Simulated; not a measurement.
`OC(Cl)O[SiH3]`, relaxed with RKS PBE0-D4/def2-TZVP from a PBE-D4/def2-SVP geometry. The force threshold is 0.005 eV/Å; the program also tests the step.

The species carries charge 0 and has multiplicity 1.

Start:

```xyz
10

O    -0.109    0.860   -1.403
C    -0.970    0.032   -0.713
Cl   -1.840   -1.115   -1.852
O    -0.345   -0.752    0.242
Si    0.875   -0.114    1.250
H     0.504    0.288   -1.912
H    -1.762    0.677   -0.278
H     2.176    0.049    0.516
H     1.028   -1.135    2.333
H     0.444    1.211    1.816
```

| step | energy (eV) | largest force (eV/Å) | largest move (Å) |
| --- | --- | --- | --- |
| 1 | -25603.4589 | 0.807 | 0.000 |
| 2 | -25603.5065 | 0.550 | 0.033 |
| 3 | -25603.5182 | 0.151 | 0.018 |
| 4 | -25603.5192 | 0.076 | 0.010 |
| 5 | -25603.5198 | 0.024 | 0.017 |
| 6 | -25603.5200 | 0.038 | 0.015 |
| 7 | -25603.5203 | 0.037 | 0.031 |
| 8 | -25603.5206 | 0.025 | 0.025 |
| 9 | -25603.5210 | 0.031 | 0.030 |
| 10 | -25603.5214 | 0.066 | 0.054 |
| 11 | -25603.5215 | 0.045 | 0.011 |
| 12 | -25603.5218 | 0.025 | 0.016 |
| 13 | -25603.5218 | 0.014 | 0.014 |
| 14 | -25603.5219 | 0.015 | 0.006 |
| 15 (rejected) | -25603.5218 | 0.030 | 0.008 |
| 16 | -25603.5219 | 0.004 | 0.004 |
| 17 | -25603.5219 | 0.006 | 0.005 |
| 18 | -25603.5219 | 0.008 | 0.007 |
| 19 | -25603.5219 | 0.003 | 0.004 |

End:

```xyz
10

O    -0.089    0.787   -1.539
C    -0.907    0.049   -0.728
Cl   -1.960   -1.051   -1.693
O    -0.223   -0.738    0.165
Si    0.850   -0.116    1.275
H     0.458    0.183   -2.056
H    -1.581    0.750   -0.232
H     2.146    0.222    0.637
H     1.036   -1.190    2.274
H     0.269    1.103    1.896
```

It took 63 s on 4 threads of an Arm Neoverse V1 on a shared host, with 0.54 GiB of host memory at the peak.
